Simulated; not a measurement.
Gas-phase electronic energies from the program, PBE0-D4/def2-TZVP geometries. CCSD(T)/CBS adds triple-zeta CCSD(T) − MP2 to the extrapolated MP2 energy (def2 sets, frozen cores). DFT in def2-TZVPP. B3LYP here is the variant with VWN-RPA as its local correlation; programs differ in this. One conformer a species, not always the lowest.

Consider the formal exchange of groups at the Si–C bond: `C=CC[SiH2]F` + `BCSCF` → `BCS[SiH2]F` + `C=CCCF`.

`C=CC[SiH2]F`:

Z-matrix (Å, degrees):
```
C
C 1 1.492
Si 1 1.870 2 107.9
H 1 1.094 2 111.6 3 120.0
H 1 1.094 2 111.4 3 -119.2
C 2 1.328 1 125.2 3 95.6
H 2 1.088 1 116.0 3 -81.2
F 3 1.604 1 110.2 2 171.7
H 3 1.483 1 110.1 2 -69.5
H 3 1.484 1 110.6 2 52.8
H 6 1.083 2 121.3 1 -177.6
H 6 1.086 2 121.6 1 2.9
```

`BCSCF`:

Cartesian coordinates in Å:
```
B -1.183 -1.815 -0.386
C -0.616 -0.382 -0.210
S 1.171 -0.289 -0.026
C 1.370 1.443 0.325
F 0.908 1.795 1.578
H -0.526 -2.790 -0.174
H -2.331 -1.934 -0.700
H -0.970 0.293 -0.997
H -1.095 -0.030 0.720
H 0.831 2.050 -0.406
H 2.441 1.657 0.276
```

`BCS[SiH2]F`:

Z-matrix (Å, degrees):
```
C
S 1 1.822
B 1 1.553 2 114.8
H 1 1.099 2 110.0 3 119.9
H 1 1.097 2 110.6 3 -124.4
Si 2 2.104 1 100.2 3 176.5
H 3 1.194 1 122.6 2 4.9
H 3 1.197 1 117.5 2 -176.2
F 6 1.602 2 112.1 1 69.1
H 6 1.483 2 110.5 1 -48.3
H 6 1.479 2 107.2 1 -171.9
```

`C=CCCF`:

Cartesian coordinates in Å:
```
C 0.156 0.092 1.997
C -0.007 0.574 0.774
C -0.601 -0.185 -0.366
C 0.329 -0.291 -1.555
F 0.588 0.969 -2.071
H 0.598 0.687 2.787
H -0.151 -0.918 2.255
H 0.311 1.590 0.552
H -1.523 0.302 -0.703
H -0.867 -1.198 -0.048
H -0.121 -0.889 -2.353
H 1.288 -0.733 -1.270
```

Question: Is it downhill or uphill in electronic energy at CCSD(T)/CBS, and by how much? (Best estimate.)

Answer: the program gave: Downhill: ΔE = -66.1 kJ/mol.

Question: What do these levels give: PBE0-D4, B3LYP-D4, ωB97M-V, PBE, B3LYP, HF/def2-TZVPP, SCS-MP2/def2-TZVPP, CCSD(T)/def2-TZVPP, MP2/def2-QZVPP, SCS-MP2/def2-QZVPP, HF/CBS(def2), MP2/CBS(def2)? (Best estimate.)

Answer: The calculation gave: PBE0-D4 -63.8, B3LYP-D4 -62.9, ωB97M-V -63.1, PBE -59.7, B3LYP -63.3, HF/def2-TZVPP -74.8, SCS-MP2/def2-TZVPP -66.7, CCSD(T)/def2-TZVPP -66.4, MP2/def2-QZVPP -65.5, SCS-MP2/def2-QZVPP -66.6, HF/CBS(def2) -74.2, MP2/CBS(def2) -65.6 kJ/mol.

Largest T1 diagnostic among the species: 0.011.

In def2-TZVPP, CCSD(T) changes the Hartree–Fock value by +8.4 kJ/mol (the triples alone add +1.5 kJ/mol) and MP2 changes it by +8.9 kJ/mol. From PBE to PBE0 (25 % exact exchange), in def2-TZVPP and without D4, ΔE moves by −4.3 kJ/mol.

Wall times of runs on species here (11 to 12 atoms): PBE0-D4/def2-TZVPP single point (4 runs), 1.9 to 4.6 s each on 2 to 4 threads; B3LYP-D4/def2-TZVPP single point (4 runs), 2.9 to 6.5 s each on 2 to 4 threads; wB97M-V/def2-TZVPP single point (4 runs), 7.5 to 14 s each on 2 to 4 threads; MP2/def2-QZVPP single point (4 runs), 2.4 to 25 s each on 2 to 4 threads, plus one NVIDIA H100 GPU for one of the runs; PBE0-D4/def2-TZVP vibrational analysis (3 runs), 81 s to 2 min each on 2 to 4 threads, plus one NVIDIA H100 GPU for one of the runs; CCSD(T)/def2-TZVPP single point (4 runs), 2.2 s to 3 min each on 2 to 4 threads, plus one NVIDIA H100 GPU for one of the runs. They ran on various AMD EPYC and Arm Neoverse processors (where recorded). Some hosts and some GPUs were shared, and the program was a development build.
